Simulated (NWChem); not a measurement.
```csv
,SMILES,formula,geometry optimised at
A,B[AsH2],BAsH4,PBE0/def2-SVP
B,[OH][InH][Br],InH2OBr,PBE0/def2-SVP
C,Br[Si]I,"SiIBr, singlet",PBE0/def2-SVP
D,[InH2][AsH2],InAsH4,PBE0/def2-SVP
```

Q: Rank by vertical ionisation energy (ΔSCF), lowest first, as NWChem gives it at CAM-B3LYP/def2-SVP; def2 core potentials past Kr. Flexible species stand in one conformer each, which need not be the lowest.

A: D (8.99 eV), C (9.37 eV), A (9.75 eV), B (10.45 eV)
